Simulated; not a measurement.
The gradient vanishes at this geometry of TaH4 (point group D2d).

```xyz
5

Ta     0.0000     0.0000     0.0000
H      1.5325     0.0000    -0.9301
H      0.0000     1.5325     0.9301
H     -1.5325     0.0000    -0.9301
H      0.0000    -1.5325     0.9301
```
Charge 0, spin multiplicity 2.

Problem. Minimum or saddle, according to Hartree-Fock/def2-TZVP with def2 ECPs, unrestricted?

Solution. Minimum. Modes (cm⁻¹): 485, 485, 610, 614, 638, 1850, 1861, 1861, 1945. At this point <S²> = 0.76. Spin–orbit coupling is left out, which matters for heavy atoms. The multiplicity was held at 2; other spin states were not compared, and one may lie lower.
